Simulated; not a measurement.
Reaction (isomerisation): `FC1=C([SiH3])N1` → `FC1=N[SiH2]C1`

Gas-phase electronic energies from the program, PBE0-D4/def2-TZVP geometries. CCSD(T)/CBS adds triple-zeta CCSD(T) − MP2 to the extrapolated MP2 energy (def2 sets, frozen cores).

```tsv
species	MP2/def2-TZVPP energy (Eh)
`FC1=C([SiH3])N1`	-521.73218
`FC1=N[SiH2]C1`	-521.85704
```

(1) Work out ΔE.

Largest T1 diagnostic among the species: 0.014.

Results:

(1) ΔE = (-521.85704) − (-521.73218) = -0.12486 Eh = -327.8 kJ/mol. CCSD(T)/CBS gives -324.2 kJ/mol.

From PBE to PBE0 (25 % exact exchange), in def2-TZVPP and without D4, ΔE moves by −19.5 kJ/mol. In def2-TZVPP, CCSD(T) changes the Hartree–Fock value by +22.0 kJ/mol (the triples alone add +5.8 kJ/mol) and MP2 changes it by +17.7 kJ/mol.

Wall-clock times of runs on species here: PBE0-D4/def2-TZVP vibrational analysis (2 runs), 3 min each. They ran on 2 threads of Arm Neoverse V1. Shared hosts; development build.
